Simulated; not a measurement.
Consider the formal exchange of groups at the Si–O bond: `CB(O)[SiH2]O` + `C=CC(C)=O` → `CB(O)[SiH3]` + `CC(=O)/C=C\O`.

Computed with an electronic-structure code on PBE0-D4/def2-TZVP structures; ΔE is electronic, products minus reactants. CCSD(T)/CBS is the MP2 limit (def2-TZVPP, def2-QZVPP) plus CCSD(T) − MP2 in def2-TZVPP, frozen cores. Functionals use def2-TZVPP. HSE06 is defined as in plane-wave codes. One conformer a species, not always the lowest.

`CB(O)[SiH2]O`:

```xyz
12

C     0.914   -1.795   -0.030
B    -0.061   -0.614    0.277
O    -1.087   -0.808    1.142
Si    0.019    1.268   -0.493
O    -1.299    1.954    0.269
H     1.941   -1.522    0.235
H     0.650   -2.712    0.503
H     0.936   -2.009   -1.104
H    -1.622   -0.012    1.257
H    -0.136    1.350   -1.978
H     1.263    2.031   -0.171
H    -1.518    2.869    0.094
```

`C=CC(C)=O`:

```xyz
11

C    -1.613   -0.205   -0.349
C    -0.754    0.809   -0.346
C     0.677    0.705    0.021
C     1.234   -0.634    0.426
O     1.374    1.695   -0.010
H    -2.651   -0.064   -0.628
H    -1.315   -1.211   -0.074
H    -1.065    1.811   -0.623
H     1.107   -1.365   -0.376
H     2.292   -0.522    0.653
H     0.712   -1.019    1.305
```

`CB(O)[SiH3]`:

Z-matrix (Å, degrees):
```
C
B 1 1.563
H 1 1.096 2 110.5
H 1 1.096 2 110.5 3 116.3
H 1 1.093 2 112.8 3 -121.8
O 2 1.359 1 117.7 3 121.7
Si 2 2.044 1 122.0 3 -58.3
H 6 0.961 2 114.0 1 -180.0
H 7 1.491 2 111.4 1 60.2
H 7 1.495 2 111.4 1 -179.7
H 7 1.491 2 111.5 1 -59.6
```

`CC(=O)/C=C\O`:

Cartesian coordinates in Å:
```
C 0.253 1.182 1.443
C 0.404 0.317 0.228
O 1.493 0.261 -0.362
C -0.730 -0.438 -0.232
C -0.600 -1.223 -1.333
O 0.509 -1.341 -2.015
H 1.195 1.679 1.666
H -0.528 1.928 1.277
H -0.058 0.577 2.299
H -1.678 -0.387 0.285
H -1.426 -1.814 -1.722
H 1.167 -0.742 -1.534
```

Is it downhill or uphill in electronic energy at CCSD(T)/CBS, and by how much? (Estimate.)

The calculation gave: Uphill: ΔE = +26.2 kcal/mol.

What do these levels give: revPBE-D4, B97M-V, PBE0-D4, BHLYP-D4, CAM-B3LYP-D4, ωB97M-V, HSE06, BHLYP, LC-ωPBE, MP2/def2-SVP, HF/def2-TZVPP, CCSD(T)/def2-TZVPP? (Estimate.)

Computed: revPBE-D4 16.4, B97M-V 21.3, PBE0-D4 18.8, BHLYP-D4 25.2, CAM-B3LYP-D4 22.4, ωB97M-V 23.3, HSE06 18.7, BHLYP 25.1, LC-ωPBE 21.2, MP2/def2-SVP 18.1, HF/def2-TZVPP 29.8, CCSD(T)/def2-TZVPP 24.9 kcal/mol.

What do rigid-rotor, harmonic-oscillator terms from PBE0-D4/def2-TZVP frequencies (298.15 K, 1 bar) make of the CCSD(T)/CBS value? (An estimate is asked.)

The calculation gave: ΔZPE = -1.0 kcal/mol, ΔH = +24.9 kcal/mol, ΔS = -2 J/(mol·K), ΔG = +25.0 kcal/mol. Modes under 50 cm⁻¹ make the entropy rough.

Largest T1 diagnostic among the species: 0.017.

In def2-TZVPP, CCSD(T) changes the Hartree–Fock value by −4.9 kcal/mol (the triples alone add −1.8 kcal/mol) and MP2 changes it by −4.5 kcal/mol. From r2SCAN to r2SCAN0 (25 % exact exchange), in def2-TZVPP and without D4, ΔE moves by +2.1 kcal/mol. At CCSD(T), def2-SVP lies −8.3 kcal/mol from the extrapolated value and def2-TZVPP −1.3 kcal/mol.

Wall-clock times of runs on species here (11 to 12 atoms): revPBE-D4/def2-TZVPP single point (4 runs), 0.9 to 2.8 s each; PBE0-D4/def2-TZVPP single point (4 runs), 1.2 to 3.8 s each; CAM-B3LYP-D4/def2-TZVPP single point (4 runs), 1.4 to 6.5 s each; B97M-V/def2-TZVPP single point (4 runs), 2.9 to 11 s each; MP2/def2-QZVPP single point (4 runs), 10 to 36 s each; CCSD(T)/def2-TZVPP single point (4 runs), 72 s to 4.9 min each. They ran on 2 to 4 threads of various AMD EPYC, Arm Neoverse and Intel Xeon processors. The hosts were shared, so the times are rough. The program was a development build.
